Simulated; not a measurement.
Results of a calculation; reference values are marked as such.
Problem. These are the eigenvalues of the occupied orbitals of an atom or ion with whole-number occupations (hartree). Level of theory: scalar-relativistic Kohn-Sham, LDA (Slater exchange, VWN5 correlation), spin-polarised, spherical densities, finite nucleus; Fermi nuclear charge, rms radius of each element as measured or else 0.836 A^(1/3) + 0.57 fm (a radial shooting solver on a logarithmic mesh with Libxc functionals).

| orbital | eigenvalue |
|---|---|
| 1s up | -3628.818 |
| 1s down | -3628.817 |
| 2s up | -668.9790 |
| 2s down | -668.9515 |
| 2p up | -569.2641 |
| 2p down | -569.2404 |
| 3s up | -171.3510 |
| 3s down | -171.3358 |
| 3p up | -143.1394 |
| 3p down | -143.1234 |
| 3d up | -116.0170 |
| 3d down | -115.9951 |
| 4s up | -48.07454 |
| 4s down | -48.04640 |
| 4p up | -38.81327 |
| 4p down | -38.78467 |
| 4d up | -28.62232 |
| 4d down | -28.58882 |
| 4f up | -17.50331 |
| 4f down | -17.46520 |
| 5s up | -16.56338 |
| 5s down | -16.42093 |
| 5p up | -13.68292 |
| 5p down | -13.52222 |
| 5d up | -10.34874 |

Which element is it, and in what charge state? The configuration may be excited. Open shells, if any, are filled with parallel spins first.

Solution. Z = 86, radon, charge +14: Rn14+ in [Xe] 4f14 5d4. The list shows which subshells hold electrons but not how many an open one holds; the 1s level, -3628.8 hartree, gives Z - s = 85.2 by -(Z - s)^2/2, which with screening and relativity narrows Z to a few neighbours, and the depths of the outer levels then fix element, charge and occupations together.

The calculation behind this took 0.27 s on one thread (processor not recorded).
